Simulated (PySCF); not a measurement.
Compound: C8H11 (doublet state).
Structure used (GFN2-xTB), in Å, numbered top down from 1:
```
atom  x, y, z in Å
C1     2.1183   -0.4902    0.0327
C2     1.0169    0.2882    0.0722
C3     0.9727    1.6934    0.2229
C4    -0.3622    2.1275    0.2214
C5    -1.2010    1.0670    0.0756
C6    -0.4178   -0.2087   -0.0385
C7    -0.6707   -0.8842   -1.3914
C8    -0.7671   -1.1705    1.1028
H9     2.0592   -1.5573   -0.0852
H10    3.1025   -0.0636    0.1175
H11    1.8362    2.3252    0.3232
H12   -0.6667    3.1555    0.3220
H13   -2.2743    1.0926    0.0389
H14   -0.4172   -0.2051   -2.2023
H15   -0.0616   -1.7798   -1.4856
H16   -1.7183   -1.1625   -1.4838
H17   -1.8211   -1.4365    1.0612
H18   -0.1749   -2.0791    1.0257
H19   -0.5627   -0.7025    2.0633
```

The hyperfine couplings belong to this conformer and change with its torsions.

The species is `[CH2]C1=CC=CC1(C)C` [radical].

Computed, not measured: UKS B3LYP, pcH-1 on C H, non-relativistic, mean-field spin-orbit, GIAO (PySCF 2.14.0). Geometry: GFN2-xTB, one conformer, isolated molecule. Couplings are sensitive to structure, and on GFN2-xTB geometries they can be far from those on DFT ones. No stability test was run, so a lower SCF solution isn't excluded. ⟨S²⟩ is 0.788 where a pure state has 0.75.

Break the g tensor into its mass correction, gauge correction and orbital-Zeeman/spin–orbit terms.

```
                    Δg (ppm)     1     2     3
relativistic mass correction  -143  -143  -143
            gauge correction     3    33    28
   orbital Zeeman/spin–orbit   -42   552   634
                       total  -182   442   519
```

So g = 2.00214, 2.00276, 2.00284 and g_iso = 2.00258; the tensor is close to axial: the two nearest values differ by 11 % of g3 − g1. Axes: g2 points within 5° of the C5–C6 bond and g3 points within 3° of the C1–H10 bond.

What effective moment and Curie constant follow for a powder?

With the mean of g² = 4.0103 and S(S+1) = 0.75: μ_eff = √(⟨g²⟩S(S+1)) = 1.734 μB and χT = 0.12505·⟨g²⟩·S(S+1) = 0.376 cm³ K/mol (cgs; spin-Hamiltonian part alone).

At 9.338 GHz, how far is the centre of the isotropic spectrum from where a free electron (g = 2.002319) resonates?

B = hν/(g μB) with μB/h = 13.99624 MHz/mT gives 333.20 mT for the free electron and 333.16 mT at g_iso, 0.04 mT lower.

What are the electron Larmor frequencies g μB B/h along the three axes at 340 mT?

9.5276, 9.5306, 9.5310 GHz for g1, g2 and g3, a range of 3.3 MHz.

In a frozen sample, at which fields do the three g values resonate at 9.5, 34, 94 and 263 GHz (hyperfine left aside), and which band first spreads them over more than twice a line width of 0.3 mT?

```json
{"band": "X", "GHz": "9.5", "B(g3) mT": "338.90", "B(g2) mT": "338.91", "B(g1) mT": "339.01", "spread mT": "0.12"}
{"band": "Q", "GHz": "34.0", "B(g3) mT": "1212.89", "B(g2) mT": "1212.94", "B(g1) mT": "1213.31", "spread mT": "0.42"}
{"band": "W", "GHz": "94.0", "B(g3) mT": "3353.29", "B(g2) mT": "3353.41", "B(g1) mT": "3354.46", "spread mT": "1.17"}
{"band": "J", "GHz": "263.0", "B(g3) mT": "9382.06", "B(g2) mT": "9382.42", "B(g1) mT": "9385.35", "spread mT": "3.28"}
```

The spread grows in proportion to the frequency. W band is the first where it exceeds 0.6 mT.

Largest spin populations (Mulliken): C3 (+0.54), C5 (+0.50), C1 (+0.47) and C4 (-0.22). Three atoms exceed +0.15. The positive populations add up to 1.55 and the negative ones to -0.55, together 2S = 1. The angles at C3 add up to 360.0°, so it is planar.

The HOMO–LUMO gaps are 4.75 eV among the α and 4.65 eV among the β orbitals.

Cost: the PySCF run behind this (19 atoms in its input) took 1.8 min on one thread of Arm Neoverse V2, with a peak memory of 0.97 GiB. The host was shared with other jobs, which can slow a run.
